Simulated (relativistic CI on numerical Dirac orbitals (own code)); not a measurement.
**Es LV: computed level list**

Method of calculation: Dirac-Coulomb-Breit CI, orbitals from a KLI potential per configuration, model QED, unscaled Slater integrals (own radial code, finite nucleus).

Configuration list (outside the closed core [Ar] 3d10): 4s²4p⁶4d⁹, 4s²4p⁶4d⁸4f, 4s²4p⁵4d¹⁰, 4s²4p⁵4d⁹4f, 4s4p⁶4d¹⁰, 4s4p⁶4d⁹4f, 4s²4p⁶4d⁸5s, 4s²4p⁶4d⁷4f5s, 4s²4p⁶4d⁸5p, 4s²4p⁵4d⁹5s, 4s²4p⁶4d⁸5f, 4s²4p⁶4d⁷5s5p, 4p⁶4d¹⁰4f, 4s²4p⁵4d⁹5d, 4s4p⁶4d⁹5s, 4s²4p⁶4d⁸6p, 4p⁶4d¹⁰5p, 4p⁶4d⁹4f², 4p⁶4d⁸4f³, 4p⁵4d¹⁰4f², 4p⁵4d⁹4f³, 4p⁶4d⁸4f²5s, 4p⁶4d¹⁰5s, 4p⁵4d¹⁰4f5s, 4p⁶4d⁹5s², 4p⁶4d⁸4f5s², 4p⁵4d¹⁰5s², 4p⁵4d⁹4f5s². Double excitations out of closed p, d and f shells are left out; levels of such configurations are missing from the list, as are those of other unlisted configurations, and high levels can miss mixing partners. These lack a partner that the ground configuration has and come out too high: 4s²4p⁶4d⁸5p, 4s²4p⁵4d⁹5s, 4s²4p⁶4d⁸5f, 4s²4p⁵4d⁹5d, 4s²4p⁶4d⁸6p.

The lowest level is 4s²4p⁶4d⁹ ²D5/2, with 100 % of that term; Hund's rules for 4s²4p⁶4d⁹ give ²D with J = 5/2, in agreement.

```csv
No.,Configuration,Term,J,E (10³ cm⁻¹),%,Next component (%),jj configuration (%)
1,4s²4p⁶4d⁹,²D,5/2,0.0,100,,4d5/2^5 (100)
2,4s²4p⁶4d⁹,²D,3/2,649.8,100,,4d3/2^3 4d5/2^6 (100)
3,4d⁸(1D)4f,²F°,5/2,2519.2,28,26 ⁴F°,4d5/2^4 4f5/2 (100)
4,4d⁸(3F)4f,⁴P°,3/2,2536.2,34,20 ⁴D°,4d5/2^4 4f5/2 (97)
5,4d⁸(3F)4f,⁴F°,7/2,2544.9,40,19 ²G°,4d5/2^4 4f5/2 (95)
6,4d⁸(3F)4f,²I°,13/2,2570.0,45,32 ⁴I°,4d5/2^4 4f5/2 (100)
7,4d⁸(3F)4f,⁴G°,9/2,2582.9,33,22 ²H°,4d5/2^4 4f5/2 (98)
8,4d⁸(1D)4f,²F°,5/2,2586.1,38,19 ⁴F°,4d5/2^4 4f5/2 (95)
9,4d⁸(3F)4f,⁴H°,11/2,2599.9,37,29 ²H°,4d5/2^4 4f5/2 (98)
10,4d⁸(1D)4f,²G°,7/2,2626.1,34,23 ⁴F°,4d5/2^4 4f5/2 (97)
11,4d⁸(1D)4f,²D°,3/2,2633.9,48,23 ⁴D°,4d5/2^4 4f5/2 (97)
12,4d⁸(1D)4f,²H°,9/2,2657.6,37,25 ²G°,4d5/2^4 4f5/2 (98)
13,4d⁸(1D)4f,²P°,1/2,2665.3,50,46 ⁴D°,4d5/2^4 4f5/2 (100)
14,4d⁸(3F)4f,⁴I°,15/2,2737.1,83,17 ²K°,4d5/2^4 4f7/2 (100)
15,4d⁸(3F)4f,²P°,1/2,2741.6,47,30 ²S°,4d5/2^4 4f7/2 (100)
16,4d⁸(1S)4f,²F°,5/2,2746.5,51,23 ⁴G°,4d5/2^4 4f5/2 (94)
17,4d⁸(3F)4f,²G°,9/2,2747.6,53,32 ⁴F°,4d5/2^4 4f7/2 (97)
18,4d⁸(3F)4f,⁴H°,13/2,2765.3,69,28 ²I°,4d5/2^4 4f7/2 (99)
19,4s²4p⁵4d¹⁰,²P°,3/2,2770.4,34,32 4s²4p⁶4d⁸4f ²P°,4d5/2^4 4f7/2 (64)
20,4d⁸(3F)4f,²F°,7/2,2789.3,49,23 ⁴D°,4d5/2^4 4f7/2 (97)
21,4d⁸(1D)4f,²H°,11/2,2794.2,46,45 ⁴G°,4d5/2^4 4f7/2 (98)
22,4d⁸(1D)4f,²G°,9/2,2841.9,46,37 ⁴F°,4d5/2^4 4f7/2 (98)
23,4d⁸(1D)4f,²D°,5/2,2868.8,46,27 ²F°,4d5/2^4 4f7/2 (93)
24,4d⁸(3F)4f,⁴G°,11/2,2869.9,50,41 ²H°,4d5/2^4 4f7/2 (99)
25,4d⁸(3P)4f,²D°,3/2,2892.8,37,35 ²P°,4d5/2^4 4f7/2 (97)
26,4d⁸(3F)4f,⁴G°,7/2,2943.8,24,23 ²G°,4d5/2^4 4f7/2 (70)
27,4d⁸(1G)4f,²F°,5/2,2947.9,26,20 ⁴F°,4d5/2^4 4f7/2 (74)
28,4d⁸(1S)4f,²F°,7/2,2955.0,51,23 ⁴D°,4d5/2^4 4f7/2 (99)
29,4s²4p⁵4d¹⁰,²P°,3/2,2972.6,42,14 4s²4p⁶4d⁸4f ²D°,4p3/2^3 (42)
30,4d⁸(3P)4f,⁴F°,3/2,3143.7,76,13 ²D°,4d3/2^3 4d5/2^5 4f5/2 (98)
31,4d⁸(3F)4f,⁴D°,1/2,3178.2,44,32 ⁴P°,4d3/2^3 4d5/2^5 4f5/2 (97)
32,4d⁸(3P)4f,⁴F°,5/2,3183.6,36,34 ⁴G°,4d3/2^3 4d5/2^5 4f5/2 (95)
33,4d⁸(3F)4f,⁴I°,11/2,3202.8,61,24 ²I°,4d3/2^3 4d5/2^5 4f5/2 (99)
34,4d⁸(3F)4f,⁴D°,3/2,3208.6,34,29 ²P°,4d3/2^3 4d5/2^5 4f5/2 (96)
35,4d⁸(3F)4f,⁴H°,9/2,3211.3,47,31 ²G°,4d3/2^3 4d5/2^5 4f5/2 (99)
36,4d⁸(3F)4f,⁴H°,7/2,3217.5,35,26 ⁴G°,4d3/2^3 4d5/2^5 4f5/2 (98)
37,4d⁸(1G)4f,²K°,13/2,3231.2,77,14 ²I°,4d3/2^3 4d5/2^5 4f5/2 (99)
38,4d⁸(3P)4f,²G°,9/2,3251.9,31,25 ²H°,4d3/2^3 4d5/2^5 4f5/2 (98)
39,4d⁸(1G)4f,²D°,5/2,3259.9,34,28 ²F°,4d3/2^3 4d5/2^5 4f5/2 (97)
40,4d⁸(3P)4f,⁴D°,1/2,3277.3,59,19 ²P°,4d3/2^3 4d5/2^5 4f5/2 (94)
41,4d⁸(1G)4f,²F°,7/2,3282.6,45,28 ²G°,4d3/2^3 4d5/2^5 4f5/2 (96)
42,4d⁸(3P)4f,⁴D°,3/2,3318.4,51,21 ²D°,4d3/2^3 4d5/2^5 4f5/2 (95)
43,4d⁸(3P)4f,⁴G°,5/2,3330.6,33,27 ²D°,4d3/2^3 4d5/2^5 4f5/2 (94)
44,4d⁸(1G)4f,²I°,11/2,3336.7,69,20 ²H°,4d3/2^3 4d5/2^5 4f5/2 (98)
45,4d⁸(3P)4f,⁴G°,7/2,3340.5,47,28 ²G°,4d3/2^3 4d5/2^5 4f5/2 (97)
46,4d⁸(1G)4f,²H°,9/2,3356.1,36,29 ²G°,4d3/2^3 4d5/2^5 4f5/2 (75)
47,4d⁸(3P)4f,⁴F°,9/2,3367.3,36,35 ⁴G°,4d3/2^3 4d5/2^5 4f7/2 (77)
48,4d⁸(1G)4f,²P°,1/2,3380.6,32,28 ⁴P°,4d3/2^3 4d5/2^5 4f7/2 (98)
49,4d⁸(3F)4f,⁴I°,13/2,3387.5,58,28 ²I°,4d3/2^3 4d5/2^5 4f7/2 (100)
50,4d⁸(3F)4f,²G°,7/2,3394.9,41,21 ⁴F°,4d3/2^3 4d5/2^5 4f7/2 (96)
51,4d⁸(1G)4f,²D°,3/2,3398.1,35,28 ²P°,4d3/2^3 4d5/2^5 4f7/2 (98)
52,4d⁸(3F)4f,⁴H°,11/2,3408.5,44,28 ⁴G°,4d3/2^3 4d5/2^5 4f7/2 (98)
53,4d⁸(3F)4f,⁴P°,5/2,3413.9,31,29 ⁴D°,4d3/2^3 4d5/2^5 4f7/2 (95)
54,4d⁸(1G)4f,²K°,15/2,3419.1,83,17 ⁴I°,4d3/2^3 4d5/2^5 4f7/2 (100)
55,4d⁸(1D)4f,²F°,7/2,3435.3,34,28 ²G°,4d3/2^3 4d5/2^5 4f7/2 (97)
56,4d⁸(3P)4f,²F°,5/2,3446.0,55,23 ²D°,4d3/2^3 4d5/2^5 4f7/2 (97)
57,4d⁸(3P)4f,⁴G°,11/2,3452.3,38,30 ²I°,4d3/2^3 4d5/2^5 4f7/2 (99)
58,4d⁸(3F)4f,²H°,9/2,3455.9,37,29 ⁴F°,4d3/2^3 4d5/2^5 4f7/2 (97)
59,4d⁸(3P)4f,²D°,3/2,3496.0,51,20 ⁴P°,4d3/2^3 4d5/2^5 4f7/2 (94)
60,4d⁸(3P)4f,⁴G°,9/2,3516.8,54,35 ²G°,4d3/2^3 4d5/2^5 4f7/2 (99)
61,4d⁸(1G)4f,²I°,13/2,3520.0,85,10 ⁴H°,4d3/2^3 4d5/2^5 4f7/2 (99)
62,4d⁸(3P)4f,⁴D°,7/2,3522.8,49,23 ²G°,4d3/2^3 4d5/2^5 4f7/2 (99)
63,4d⁸(3P)4f,²D°,5/2,3534.6,49,25 ⁴D°,4d3/2^3 4d5/2^5 4f7/2 (97)
64,4d⁸(1G)4f,²G°,9/2,3537.3,65,29 ²H°,4d3/2^3 4d5/2^5 4f7/2 (99)
65,4d⁸(1G)4f,²G°,7/2,3538.4,43,38 ²F°,4d3/2^3 4d5/2^5 4f7/2 (97)
66,4d⁸(1G)4f,²H°,11/2,3541.9,69,16 ⁴G°,4d3/2^3 4d5/2^5 4f7/2 (99)
67,4d⁸(3F)4f,⁴G°,5/2,3593.4,35,26 ²D°,4d3/2^3 4d5/2^5 4f7/2 (63)
68,4d⁸(3F)4f,²F°,7/2,3641.6,88,5 ²G°,4d3/2^3 4d5/2^5 4f5/2 (76)
69,4d⁸(3F)4f,²D°,5/2,3644.4,67,24 ²F°,4d3/2^3 4d5/2^5 4f5/2 (72)
70,4d⁸(1G)4f,²D°,3/2,3651.7,32,29 ⁴F°,4d3/2^3 4d5/2^5 4f7/2 (65)
```

Energies count from the lowest computed level; ° marks odd parity. Percentages are summed over parent terms; the parents shown are those of the largest component, closed shells are left out there. Filled j subshells are mostly left out of the jj labels.

The mean weight of the leading LS term, summed over parents, in these 70 levels is 49 %, and that of the leading jj configuration (from the same eigenvectors) 93 %, so jj coupling describes them better and the LS labels are nominal.

At this charge energies of transitions that change n are usually good to better than 1 %, and those within a shell (Δn = 0) to a few per cent.

LS names give the leading component of a level, which can be under half, so a name can repeat, a term be missing and a line seem to break the LS rules.

The run behind this took 13 s (wall time) on one thread of Arm Neoverse N1. The host was shared with other jobs, which can slow a run.
